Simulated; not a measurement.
Dissociation curve of SiC, singlet (an excited spin state: the ground state is a triplet).

RKS-PBE = restricted PBE/cc-pVDZ; RKS-PBE0 = unnamed code with restricted PBE0/cc-pVDZ; FCI = full CI/cc-pVDZ, frozen core.

Energies relative to the lowest point of each curve between 1.46 and 2.03 Å, where full CI is lowest, in mEh; the last columns give the error against full CI:

```tsv
R / Å	RKS-PBE	RKS-PBE0	FCI	RKS-PBE − FCI	RKS-PBE0 − FCI
1.35	111.3	105.3	123.5	-12.2	-18.1
1.46	38.5	34.8	46.0	-7.6	-11.2
1.56	8.2	6.5	12.4	-4.2	-5.9
1.63	0.3	0.0	2.5	-2.2	-2.5
1.70	0.0	0.8	0.0	0.0	0.8
1.78	5.9	3.4	3.2	2.8	0.3
1.83	10.6	4.4	7.1	3.5	-2.7
1.90	16.2	5.7	13.9	2.3	-8.2
1.96	19.8	8.9	18.8	1.0	-9.9
2.03	23.9	14.8	22.9	1.1	-8.1
2.13	32.5	25.9	30.9	1.5	-5.0
2.25	45.2	41.6	42.3	2.8	-0.7
2.37	59.1	58.5	54.2	5.0	4.3
2.55	80.5	84.1	70.7	9.8	13.4
2.74	102.0	109.7	85.0	17.0	24.7
3.02	129.8	143.1	99.1	30.6	44.0
3.29	151.6	169.7	106.5	45.1	63.2
```

RKS-PBE is furthest from FCI at 3.29 (45.1 mEh, above); its mean absolute error over the points is 8.7 mEh.

RKS-PBE0 is furthest from FCI at 3.29 (63.2 mEh, above); its mean absolute error over the points is 13.1 mEh.

The full CI curve is not of one electronic character throughout: between 1.90 and 1.96 Å it switches to an open-shell singlet, with two natural orbitals holding about one electron each (0.96 and 0.91 at 1.96 Å). This gives the curve its shoulder, and from there on the closed-shell RKS curves are compared with that open-shell state. The scan ran from 1.35 to 6.35 Å; beyond the distances shown full CI changes its symmetry label. The restricted form behind RKS-PBE, RKS-PBE0 keeps the bonding electrons paired and can't separate into open-shell fragments. Also computed but left out beside FCI, since their determinant holds another spin at the minimum (<S²> over 0.7 above the pure value): UHF, UMP2, UCCSD, UCCSD(T), UCCSDT, UCCSDT(Q), UKS-PBE, UKS-PBE0, UKS-B3LYP/6-31G*, UKS-B3LYP/3-21G, UHF/LANL2DZ, UKS-B3LYP/6-311+G**.
